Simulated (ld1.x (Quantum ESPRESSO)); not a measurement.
# Pseudopotential generation for Po: TM, LDA (PZ), fully relativistic.

```json
{
 "Element": "polonium",
 "Generator": "ld1.x (Quantum ESPRESSO) 7.5",
 "Type": "norm-conserving Troullier–Martins (Kleinman–Bylander form)",
 "Functional": "LDA (PZ)",
 "Relativity": "fully relativistic",
 "Frozen core": "[Xe] 4f14 5d10",
 "Valence charge": "6",
 "Reference configuration": "6s2 6p4",
 "Partial waves": "6s (bound): rc 1.50 bohr; 6p (bound): rc 2.25 bohr; 6d channel at 0.15 Ry: rc 2.10 bohr",
 "Local potential": "all-electron potential smoothed inside 2.15 bohr (lloc = -2)",
 "Core correction": "a·sin(br)/r model core, default radius (core density twice the valence density)"
}
```

Open shells are filled in proportion to 2j + 1 (rel_dist='average').

All-electron outer shells of the reference configuration (LDA (PZ), scalar-relativistic, ld1.x):

```tsv
shell	level (eV)	outermost node (bohr)	outermost maximum (bohr)
5p	-106.27	0.47	0.83
5d	-33.33	0.50	0.99
6s	-17.20	0.96	1.79
6p	-5.82	1.11	2.30
```

(1) Estimate the cutoffs (Ry, on a coarse ladder) from which the occupation-weighted sum of valence levels, in a spherical-Bessel basis at the reference potential, stays within 10 and 1 mRy of its value at 400 Ry.

(2) Does the potential have ghost states?

(3) Which valence shell sets the plane-wave cutoff?

(4) Tests: 6s2 6p3; 6s2 6p2; 6s2 6p1; 6s1 6p5; 6s1 6p4; 6s0 6p6; 6s2 6p4.3. Which has the largest error in its energy relative to the reference configuration, and how large is it?

Results:

(1) 60 Ry and 140 Ry.

(2) Ghost states, extra bound levels that the all-electron valence spectrum of the same l lacks: d3/2 at -141.4 eV, d5/2 at -87.2 eV. A true bound ghost makes a file unfit for plane-wave use.

(3) 6s: its level needs 110 Ry to come within 1 mRy, against 21 Ry for 6p.

(4) 6s2 6p1, with -130 meV (all-electron minus pseudo) on +53.22 eV.

Run time: the calculation behind this took 2.1 s on one thread (processor not recorded).
